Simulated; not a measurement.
Reactions of C$_{2}$H$_{6}$FGaO (`C[CH2][Ga]([OH])[F]`).

Program: an electronic-structure code. Geometries: PBE0-D4/def2-TZVP. ΔE: electronic, gas phase. CCSD(T)/CBS is the MP2 limit (def2-TZVPP, def2-QZVPP) plus CCSD(T) − MP2 in def2-TZVPP, frozen cores. This one scheme is used for every species. For Ga outer-core shells are correlated without core-valence functions, which leaves a few kJ/mol of doubt a bond. Scalar relativity is left out up to krypton. Each species was taken in one conformer, which may not be the lowest.

| reaction | CCSD(T)/CBS(def2) (kJ/mol) |
| --- | --- |
| `C[CH2][Ga]([OH])[F]` + H₂O → `[OH][Ga]([OH])[F]` + `CC` | -54 |
| `C[CH2][Ga]([OH])[F]` + `CNC` → `C[N](C)[Ga]([OH])[F]` + `CC` | -49 |
| `C[CH2][Ga]([OH])[F]` + H–F → `C[CH2][Ga]([F])[F]` + H₂O | -29 |
| `C[CH2][Ga]([OH])[F]` + HCl → `[OH][Ga]([F])[Cl]` + `CC` | -111 |
| `C[CH2][Ga]([OH])[F]` + H₂ → `[OH][GaH][F]` + `CC` | ? |

Fill in the missing values. (Best estimate.)

The program gave: `C[CH2][Ga]([OH])[F]` + H₂ → `[OH][GaH][F]` + `CC`: -26.3 kJ/mol.

Largest T1 diagnostic: 0.015, for `[OH][GaH][F]`.

Wall-clock times of runs on species here (2 to 11 atoms): CCSD(T)/def2-QZVPP single point (5 runs), 0.15 s to 4.8 min each on 2 threads; PBE0-D4/def2-TZVP vibrational analysis (11 runs), 0.15 s to 2.9 min each on 2 to 4 threads. The processor was Arm Neoverse V1 (where recorded). Some hosts were shared with other jobs. The program was a development build.
